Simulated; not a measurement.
The gradient vanishes at this geometry of [Zn(OH)]+.

```xyz
3

Zn    -0.8881    -0.6860    -0.7386
O      0.4139    -0.1415     0.3322
H      0.4743     0.8274     0.4064
```
Charge +1, spin multiplicity 1.

Problem. Is this stationary point a minimum or a saddle point for B3LYP (VWN5)/def2-TZVP, unrestricted? Give the evidence from the Hessian.

Solution. Minimum. Vibrational wavenumbers (cm⁻¹): 661, 899, 3710. No other multiplicity that converged ends lower. At this point <S²> = 0.00.
